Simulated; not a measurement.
Results at the PBE0-D4/def2-TZVP geometry: size of the dipole moment (PBE/def2-TZVPP) 2.59 D; LUMO energy (ωB97M-V/def2-TZVPP) 1.16 eV; HOMO energy (B3LYP/def2-TZVPP) -7.08 eV.

Problem. Which molecule gave them?
A. `FC1N[SiH2]S1`
B. `C=C([SiH3])[SiH3]`
C. `C#C[Se]C`
D. `[BH2][GeH2][PH2]`

Solution. A. The others give `C=C([SiH3])[SiH3]`: 0.81, 1.19, -7.91; `C#C[Se]C`: 1.51, 1.56, -6.15; `[BH2][GeH2][PH2]`: 0.63, -0.62, -7.26.

B3LYP here is the variant with VWN-RPA as its local correlation; programs differ in this.

Wall-clock times of runs on species here: PBE0-D4/def2-TZVP vibrational analysis (2 runs), 1.9 to 2.3 min each. They ran on 2 threads of Arm Neoverse V1 or Intel Xeon Platinum 8223CL. Shared hosts; development build.
